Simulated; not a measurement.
Species: Ag4+. Configuration: [Ar] 3d10 4s1 4p6 4d7 5p1 (not the ground configuration). Calculated with a radial shooting solver on a logarithmic mesh with Libxc functionals: Dirac Kohn-Sham, XLYP, spin-unpolarised, spherical densities, finite nucleus; open shells fill j = l - 1/2 first; Fermi nuclear charge, rms radius 4.5454 fm.

Unscreened Slater integrals over Kohn-Sham orbitals (hartree). Large and small components are both included. Empty in this configuration: 5p3/2.

F0(5p1/2,5p1/2): 0.37809
F0(5p1/2,4d5/2): 0.46168
G3(5p1/2,4d5/2): 0.050658
F0(5p1/2,4d3/2): 0.46231
G1(5p1/2,4d3/2): 0.054377
F0(5p1/2,4p3/2): 0.47311
G2(5p1/2,4p3/2): 0.034138
F0(5p1/2,5p3/2): 0.37376
G2(5p1/2,5p3/2): 0.20341
F0(4d5/2,4d5/2): 0.77602
F2(4d5/2,4d5/2): 0.39431
F4(4d5/2,4d5/2): 0.26118
F0(4d5/2,4d3/2): 0.77950
F2(4d5/2,4d3/2): 0.39598
G2(4d5/2,4d3/2): 0.39574
G4(4d5/2,4d3/2): 0.26214
F0(4d5/2,4p3/2): 0.84074
F2(4d5/2,4p3/2): 0.42576
G1(4d5/2,4p3/2): 0.53998
G3(4d5/2,4p3/2): 0.33356
F0(4d5/2,5p3/2): 0.45282
F2(4d5/2,5p3/2): 0.14419
G1(4d5/2,5p3/2): 0.050683
G3(4d5/2,5p3/2): 0.046971
F0(4d3/2,4d3/2): 0.78304
F2(4d3/2,4d3/2): 0.39773
F0(4d3/2,4p3/2): 0.84524
F2(4d3/2,4p3/2): 0.42888
G1(4d3/2,4p3/2): 0.54461
G3(4d3/2,4p3/2): 0.33656
F0(4d3/2,5p3/2): 0.45342
F2(4d3/2,5p3/2): 0.14308
G1(4d3/2,5p3/2): 0.049461
G3(4d3/2,5p3/2): 0.046097
F0(4p3/2,4p3/2): 0.92535
F2(4p3/2,4p3/2): 0.48698
F0(4p3/2,5p3/2): 0.46379
F2(4p3/2,5p3/2): 0.12281
G0(4p3/2,5p3/2): 0.025799
G2(4p3/2,5p3/2): 0.033578
F0(5p3/2,5p3/2): 0.36963
F2(5p3/2,5p3/2): 0.20169

Run time: the run behind this took 0.13 s (wall time) on one thread (processor not recorded).
